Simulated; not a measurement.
Reactions of `NC(N)(O)[SiH3]`.

Program: an electronic-structure code. Geometries: PBE0-D4/def2-TZVP. ΔE: electronic, gas phase. CBS: MP2 limit from def2 TZ/QZ plus the TZ coupled-cluster correction, frozen cores. This one scheme is used for every species. Double bonds are as drawn, so ΔE can hold a change between cis and trans. Each species was taken in one conformer, which may not be the lowest.

Problem. Order these by ΔE at CCSD(T)/CBS, lowest first. (Estimate.)
A. `NC(N)(O)[SiH3]` + H₂ → `NC(N)O` + SiH₄
B. `NC(N)(O)[SiH3]` + `N[SiH](N)O` → `N[SiH](N)O[SiH3]` + `NC(N)O`
C. `NC(N)(O)[SiH3]` + NH₃ → `NC(N)(N)[SiH3]` + H₂O
D. `NC(N)(O)[SiH3]` → `NC(N)O` + `[SiH2]`
E. `NC(N)(O)[SiH3]` + CH₃OH → `CO[SiH3]` + `NC(N)O`
F. `NC(N)(O)[SiH3]` + `B/C=C/O` → `B/C=C/O[SiH3]` + `NC(N)O`
G. `NC(N)(O)[SiH3]` + H₂S → `NC(N)([SiH3])S` + H₂O

Solution. B (-1.41 eV), E (-1.22 eV), F (-1.08 eV), A (-0.54 eV), G (-0.15 eV), C (+0.03 eV), D (+2.12 eV).

Largest T1 diagnostic: 0.014, for `[SiH2]`.

Wall times of runs on species here: PBE0-D4/def2-TZVP relaxation (16 runs), 0.15 to 60 s each. They ran on 2 to 4 threads of various AMD EPYC, Arm Neoverse and Intel Xeon processors (where recorded), plus one NVIDIA H100 GPU for one of the runs. Some shared hosts and GPUs; development build.
